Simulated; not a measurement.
`CC#CS` and `CC#C[O][GeH3]` differ in one atom or group.

PBE0-D4/def2-TZVP geometries, multiplicity 1. Each molecule was computed in one conformer, which needn't be the lowest.

Scalar relativity is left out up to krypton.

```csv
property,`CC#CS`
HOMO energy (B3LYP/def2-TZVPP) / eV,-6.26
size of the dipole moment (PBE/def2-TZVPP) / D,1.28
LUMO energy (ωB97M-V/def2-TZVPP) / eV,2.02
HOMO–LUMO gap (B3LYP/def2-TZVPP) / eV,6.04
HOMO–LUMO gap (PBE0/def2-TZVPP) / eV,6.52
size of the dipole moment (ωB97M-V/def2-TZVPP) / D,1.30
```

Question: What does the change do to each property? (Estimate.)

Answer: Computed: 
```tsv
property	`CC#C[O][GeH3]`	shift
HOMO energy (B3LYP/def2-TZVPP) / eV	-6.23	0.03
size of the dipole moment (PBE/def2-TZVPP) / D	1.99	0.71
LUMO energy (ωB97M-V/def2-TZVPP) / eV	1.53	-0.49
HOMO–LUMO gap (B3LYP/def2-TZVPP) / eV	5.66	-0.38
HOMO–LUMO gap (PBE0/def2-TZVPP) / eV	6.14	-0.38
size of the dipole moment (ωB97M-V/def2-TZVPP) / D	2.13	0.83
```

Dipoles are sizes alone; their direction can turn.

B3LYP here is the variant with VWN-RPA as its local correlation; programs differ in this.

Positive LUMOs are unbound, so they and the gaps depend on the basis.

Wall-clock times of runs on species here (8 to 11 atoms): PBE0-D4/def2-TZVPP single point (2 runs), 2.9 to 3.3 s each on 2 to 4 threads; PBE0-D4/def2-TZVP vibrational analysis, 94 s on 2 threads. The processor was Arm Neoverse V1. The hosts were shared, so the times are rough. The program was a development build.
